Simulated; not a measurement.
All-electron atom: the gold ion Au+ in [Xe] 4f14 5d10.

Calculated with a radial shooting solver on a logarithmic mesh with Libxc functionals: Dirac Kohn-Sham, PBE, spin-unpolarised, spherical densities, finite nucleus; Fermi nuclear charge, rms radius 5.4371 fm.

Energy parts (eV):
part                       energy
total                  -518198.66
kinetic                 594906.65
electron-nucleus      -1304237.47
Hartree                 201070.66
exchange-correlation     -9938.50

Orbitals (lengths in bohr, moments of r in powers of bohr; <r^-3> diverges for s and p1/2; r(max) is where P^2 peaks):
orbital,occ.,eigenvalue (eV),<r>,r(max),<r^4>,<r^-3>,small-component weight
1s1/2,2,-80618.09,0.01687,0.01042,4.252e-07,-,9.00e-02
2s1/2,2,-14220.59,0.07047,0.06039,0.00006192,-,2.06e-02
2p1/2,2,-13641.25,0.05798,0.04446,0.00003677,-,2.07e-02
2p3/2,4,-11805.77,0.06653,0.05184,0.00005698,20510,1.84e-02
3s1/2,2,-3362.542,0.1833,0.1699,0.002252,-,6.88e-03
3p1/2,2,-3101.058,0.1736,0.1586,0.001963,-,6.83e-03
3p3/2,4,-2696.033,0.1893,0.1735,0.002711,4768,6.17e-03
3d3/2,4,-2260.346,0.1648,0.1352,0.001799,832.6,6.05e-03
3d5/2,6,-2173.289,0.1696,0.1393,0.001982,690.6,5.87e-03
4s1/2,2,-736.3692,0.4070,0.3832,0.05064,-,2.33e-03
4p1/2,2,-624.6519,0.4094,0.3814,0.05406,-,2.24e-03
4p3/2,4,-527.5302,0.4434,0.4122,0.07401,1147,1.98e-03
4d3/2,4,-344.3814,0.4519,0.4052,0.08868,179.5,1.78e-03
4d5/2,6,-326.2919,0.4631,0.4147,0.09757,145.5,1.71e-03
4f5/2,6,-91.4755,0.4953,0.3733,0.1825,30.26,1.34e-03
4f7/2,8,-87.6646,0.5023,0.3779,0.1937,28.75,1.31e-03
5s1/2,2,-116.5244,0.9287,0.8494,1.366,-,5.84e-04
5p1/2,2,-80.3406,1.005,0.8978,1.972,-,4.99e-04
5p3/2,4,-63.9055,1.104,0.9782,2.916,189.8,4.19e-04
5d3/2,4,-16.2990,1.536,1.193,15.06,16.19,2.23e-04
5d5/2,6,-14.7316,1.606,1.233,18.42,12.50,2.05e-04
6s1/2,0,-13.2137,2.645,2.241,99.01,-,7.08e-05
6p1/2,0,-7.4688,3.388,2.794,282.2,-,4.03e-05
6p3/2,0,-6.4628,3.758,3.140,418.5,11.41,3.23e-05

The highest occupied level is 5d5/2 at -14.732 eV. For comparison, the ionisation energy in NIST's Atomic Spectra Database is 20.20 eV (measured). In exact Kohn-Sham theory the highest level is minus the ionisation energy, but local and semilocal functionals leave it too shallow, through self-interaction and a potential that decays too fast; potentials with the right tail come closer.

Timing: the run behind this took 0.15 s (wall time) on one thread of AMD EPYC 7R43. The host was shared, so the time is rough.
